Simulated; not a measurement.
Results of a calculation; reference values are marked as such.
Ta3+, 70 electrons, occupied as [Kr] 4d10 4f14 5s1 5p6 5d2 6p1 (not the ground configuration).

Code: a radial shooting solver on a logarithmic mesh with Libxc functionals. Model: Dirac Kohn-Sham, exchange-only B88, spin-unpolarised, spherical densities, finite nucleus; open shells are shared between the two j in proportion to 2j + 1; Fermi nuclear charge, rms radius 5.3507 fm.

Energy parts (hartree):
total: -15615.9383
kinetic: 17526.2267
electron-nucleus: -38853.7067
Hartree: 6024.6930
exchange: -313.1513

Orbitals (lengths in bohr, moments of r in powers of bohr; r(90%) holds 90 % of the orbital's charge):
| orbital | occ. | eigenvalue (hartree) | r(90%) |
|---|---|---|---|
| 1s1/2 | 2 | -2473.174 | 0.0340 |
| 2s1/2 | 2 | -425.7737 | 0.122 |
| 2p1/2 | 2 | -407.0732 | 0.108 |
| 2p3/2 | 4 | -360.3795 | 0.118 |
| 3s1/2 | 2 | -98.54439 | 0.300 |
| 3p1/2 | 2 | -90.21162 | 0.292 |
| 3p3/2 | 4 | -80.15952 | 0.312 |
| 3d3/2 | 4 | -66.05309 | 0.285 |
| 3d5/2 | 6 | -63.86310 | 0.291 |
| 4s1/2 | 2 | -21.14199 | 0.659 |
| 4p1/2 | 2 | -17.70370 | 0.676 |
| 4p3/2 | 4 | -15.38896 | 0.724 |
| 4d3/2 | 4 | -9.73049 | 0.775 |
| 4d5/2 | 6 | -9.30519 | 0.792 |
| 5s1/2 | 1 | -3.95132 | 1.56 |
| 5p1/2 | 2 | -2.93131 | 1.73 |
| 5p3/2 | 4 | -2.58687 | 1.86 |
| 4f5/2 | 6 | -2.26569 | 1.04 |
| 4f7/2 | 8 | -2.19206 | 1.06 |
| 5d3/2 | 0.8 | -1.24028 | 2.60 |
| 5d5/2 | 1.2 | -1.20512 | 2.66 |
| 6p1/2 | 0.333333 | -0.83777 | 4.27 |
| 6p3/2 | 0.666667 | -0.78340 | 4.52 |

The highest occupied level is 6p3/2 at -21.317 eV. The electron density at the nucleus is 1.312e+06 e/bohr^3. Summed over all electrons, <r^2> = 42.97 bohr^2, which gives a Langevin (diamagnetic) susceptibility term of -34 x 10^-6 cm^3/mol. The density falls to 0.001 e/bohr^3 at r = 4.14 bohr.

Run time: the run behind this took 0.25 s on one thread (processor not recorded).
